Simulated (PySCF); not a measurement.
## Correlation energy of Fm⁺ (fermium, charge +1)

[Rn] 5f12 7s1, one real determinant. Computed with PySCF 2.14 in cc-pVDZ-X2C (9s8p6d4f1g, 100 functions), with scalar relativity by spin-free X2C-1e. Frozen: [Xe] 4f14 5d10; 21 electrons correlated.

```csv
level,correlation energy (mhartree)
CCSD,-735.64
(T),-21.47
CCSD(T),-757.11
```

Diagnostics: T1 = 0.011, D1 = 0.0471, largest double amplitude 0.024.

Task: Is a single reference adequate?

Result: Yes, within this model without spin-orbit coupling: T1 lies below 0.03 and no double amplitude reaches 0.07.

The reference is one real determinant that mixes LS terms of this configuration.
